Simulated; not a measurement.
Mo(CtBu)(OH)3 (C₅H₁₂MoO₃), relaxed as a singlet with RKS PBE-D4/def2-SVP, starting from the GFN2-xTB geometry. Force threshold 0.02 eV/Å.

In the def2 sets Mo takes a core potential; there is no spin–orbit coupling. The restricted singlet is unstable towards broken spin symmetry in Hartree–Fock (as tested in another run); at PBE-D4/def2-SVP this wasn't settled. The relaxation made no stability test and no search for a lower SCF solution.

Start:

Cartesian coordinates in Å:
```
Mo 0.744 1.212 1.705
C 0.203 0.015 0.443
C -0.320 -0.618 -0.751
C -1.223 -1.805 -0.385
C -1.136 0.441 -1.509
C 0.846 -1.098 -1.628
H -0.651 -2.561 0.145
H -1.648 -2.250 -1.283
H -2.030 -1.467 0.260
H -1.556 0.023 -2.421
H -0.492 1.281 -1.758
H -1.940 0.803 -0.873
H 1.411 -1.868 -1.110
H 1.510 -0.263 -1.834
H 0.474 -1.503 -2.567
O -0.671 2.327 2.044
H -0.537 3.007 2.729
O 2.071 2.212 0.920
H 2.518 2.890 1.456
O 1.226 0.088 3.143
H 1.205 -0.864 3.274
```

Q: Estimate the energy that the relaxation releases and the steps that it takes.

A: 61.2 kJ/mol, in 9 steps; 44 s on 4 threads of Arm Neoverse N1 on a shared host. No frequencies were taken in this run, so the end may be a saddle point.

Q: Does the start keep its bonding?

A: By distances, no bond broke or formed. The bond that changes most is Mo1–O16, from 1.83 to 1.92 Å (atoms count from 1).

Q: Predict the relaxed structure.

A: 
```xyz
21

Mo    0.7480    1.2143    1.7164
C     0.1698    0.2608    0.3899
C    -0.3356   -0.5176   -0.7772
C    -1.1749   -1.7104   -0.2660
C    -1.2135    0.4148   -1.6434
C     0.8695   -1.0291   -1.5985
H    -0.5623   -2.3898    0.3611
H    -1.5711   -2.2973   -1.1217
H    -2.0323   -1.3584    0.3416
H    -1.6074   -0.1381   -2.5226
H    -0.6264    1.2804   -2.0093
H    -2.0716    0.8047   -1.0611
H     1.5122   -1.6962   -0.9891
H     1.4928   -0.1840   -1.9520
H     0.5169   -1.5998   -2.4839
O    -0.7996    2.2871    2.1019
H    -0.6594    2.8493    2.8937
O     2.2482    2.1015    0.9058
H     2.7447    2.6380    1.5603
O     1.2225    0.0181    3.1172
H     1.1295   -0.9484    3.0368
```
Bond lengths: 4 × C–C 1.49 to 1.55 Å; 3 × Mo–O 1.90 to 1.92 Å; 1 × C–Mo 1.73 Å; 9 × C–H 1.11 Å; 3 × H–O 0.97 to 0.98 Å.
